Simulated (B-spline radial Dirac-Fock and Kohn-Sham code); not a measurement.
# What relativity does to the binding energies of Rn⁷⁺

System: radon as Rn⁷⁺, configuration [Xe] 4f14 5d10 6s1.

Both columns are ΔSCF binding energies of the configuration average from a radial atomic solver: non-relativistic Hartree-Fock with a point nucleus, and Dirac-Fock with a finite nucleus and the Coulomb interaction alone, averaged over the two j levels with weights 2j+1.

```
shell  Hartree-Fock (eV)  Dirac-Fock (eV)  shift (eV)  shift (%)
   1s            87905.3          99072.6   +11167.34     +12.70
   2s            15189.2          18230.6    +3041.41     +20.02
   2p            14634.7          15672.0    +1037.33      +7.09
   3s             3824.2           4596.8     +772.52     +20.20
   3p             3557.8           3852.2     +294.37      +8.27
   3d             3065.7           3040.3      -25.44      -0.83
   4s              996.6           1199.2     +202.56     +20.32
   4p              876.2            949.1      +72.94      +8.32
   4d              654.2            645.0       -9.18      -1.40
   4f              348.3            322.7      -25.59      -7.35
   5p              222.3            235.3      +13.01      +5.85
   5d              143.4            139.9       -3.53      -2.46
   6s              92.37            102.4      +10.02     +10.84
```

Relativity binds 1s, 2s, 2p, 3s, 3p, 4s, 4p, 5p, 6s more strongly, among those listed most of all 4s in relative terms, and 3d, 4d, 4f, 5d more weakly, because the contracted s and p shells screen the nucleus better.

Values without a named source are computed, but for edge energies of neutral atoms, which are taken from tables.
